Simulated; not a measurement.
The phosphorus ion P3+, configuration [Ne] 3s2. Calculated with a radial shooting solver on a logarithmic mesh with Libxc functionals: scalar-relativistic Kohn-Sham, revPBE, spin-polarised, spherical densities, finite nucleus; Fermi nuclear charge, rms radius 3.1889 fm.

Normalised radial functions P(r) = r R(r), r in bohr:

| r | 1s | 2s |
|---|---|---|
| 0.005981 | 0.6274 | 0.1703 |
| 0.006744 | 0.6988 | 0.1896 |
| 0.007604 | 0.7772 | 0.2109 |
| 0.008505 | 0.8571 | 0.2324 |
| 0.009589 | 0.9501 | 0.2575 |
| 0.01081 | 1.0510 | 0.2847 |
| 0.01219 | 1.1599 | 0.3139 |
| 0.01363 | 1.2688 | 0.3430 |
| 0.01537 | 1.3927 | 0.3760 |
| 0.01733 | 1.5238 | 0.4106 |
| 0.01939 | 1.6518 | 0.4441 |
| 0.02186 | 1.7935 | 0.4808 |
| 0.02465 | 1.9384 | 0.5176 |
| 0.02757 | 2.0743 | 0.5514 |
| 0.03108 | 2.2178 | 0.5858 |
| 0.03505 | 2.3557 | 0.6170 |
| 0.0392 | 2.4756 | 0.6417 |
| 0.0442 | 2.5899 | 0.6617 |
| 0.04983 | 2.6845 | 0.6727 |
| 0.05574 | 2.7499 | 0.6725 |
| 0.06284 | 2.7901 | 0.6585 |
| 0.07085 | 2.7942 | 0.6273 |
| 0.07925 | 2.7614 | 0.5802 |
| 0.08936 | 2.6839 | 0.5080 |
| 0.1007 | 2.5613 | 0.4113 |
| 0.1127 | 2.4070 | 0.2977 |
| 0.1271 | 2.2026 | 0.1511 |
| 0.1433 | 1.9647 | -0.0199 |
| 0.1615 | 1.7030 | -0.2117 |
| 0.1807 | 1.4480 | -0.4046 |
| 0.2037 | 1.1758 | -0.6187 |
| 0.2297 | 0.9176 | -0.8307 |
| 0.2569 | 0.6995 | -1.0165 |
| 0.2896 | 0.4985 | -1.1905 |
| 0.3266 | 0.3360 | -1.3269 |
| 0.3653 | 0.2199 | -1.4108 |
| 0.4118 | 0.1306 | -1.4473 |
| 0.4643 | 0.0717 | -1.4257 |
| 0.5194 | 0.0380 | -1.3549 |
| 0.5856 | 0.0175 | -1.2318 |
| 0.6603 | 0.0072 | -1.0716 |
| 0.7385 | 0.0028 | -0.9020 |
| 0.8327 | 0.0009 | -0.7144 |
| 0.9388 | 0.0003 | -0.5360 |
| 1.05 | 0.0001 | -0.3886 |
| 1.184 | 0.0000 | -0.2590 |
| 1.335 | 0.0000 | -0.1610 |
| 1.493 | 0.0000 | -0.0964 |
| 1.684 | 0.0000 | -0.0511 |
| 1.898 | 0.0000 | -0.0245 |
| 2.14 | 0.0000 | -0.0105 |
| 2.394 | 0.0000 | -0.0043 |
| 2.699 | 0.0000 | -0.0014 |
| 3.043 | 0.0000 | -0.0004 |
| 3.404 | 0.0000 | -0.0001 |
| 3.838 | 0.0000 | 0.0000 |
| 4.327 | 0.0000 | 0.0000 |
| 4.84 | 0.0000 | 0.0000 |
| 5.457 | 0.0000 | 0.0000 |

1s: eigenvalue -2124.4 eV, 0 radial nodes, <r> = 0.104 bohr, 90 % of the charge inside 0.185 bohr. 2s: eigenvalue -212.50 eV, 1 radial node at r = 0.141 bohr, <r> = 0.518 bohr, 90 % of the charge inside 0.813 bohr.

Time and hardware: the run behind this took 0.13 s of wall time on one thread (processor not recorded).
